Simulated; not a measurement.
Si(NCO)4 (SiC4N4O4). The state is a singlet with charge 0. Geometry r2SCAN-D4/def2-SVP, basis def2-TZVP.

```xyz
13

Si    0.000    0.000    0.000
N     0.140    1.479   -0.816
C     0.250    2.521   -1.407
O     0.356    3.534   -1.981
N    -1.084    0.169    1.292
C    -1.850    0.271    2.214
O    -2.594    0.372    3.110
N     1.518   -0.464    0.593
C     2.595   -0.781    1.027
O     3.641   -1.090    1.447
N    -0.575   -1.183   -1.069
C    -0.995   -2.011   -1.834
O    -1.402   -2.816   -2.577
```

| run | HOMO (eV) | LUMO (eV) |
| --- | --- | --- |
| A | -9.14 | -0.62 |
| B | -8.04 | -1.29 |
| C | -8.88 | -0.84 |
| D | -7.63 | -1.45 |
| E | -7.72 | -1.57 |

B3LYP takes the VWN-RPA correlation. Single mean-field runs in def2-TZVP are fitted with def2-universal-jkfit.

**Question.** The runs used B3LYP, PBE, PBE0, r2SCAN, revPBE. Estimate which is which.

**Answer.** A PBE0 (25 % exact exchange); B r2SCAN (0 % exact exchange); C B3LYP (20 % exact exchange); D revPBE (0 % exact exchange); E PBE (0 % exact exchange). Exact exchange lowers occupied and raises empty levels; among semilocal functionals meta-GGAs tend to open the gap a little, and such runs are hard to tell apart. The gap grows from 6.15 eV (PBE) to 8.52 eV (PBE0).

Time and hardware: 5 timed runs behind this (inputs of 13 atoms) took 1.8 to 2.4 s of wall time each (median 2.2 s), on one NVIDIA H100 GPU, with 2 threads of AMD EPYC 7R13. For example: r2SCAN-D4/def2-TZVP single point, 2.2 s. The hosts and some GPUs were shared, so the times are rough. The program was a development build.
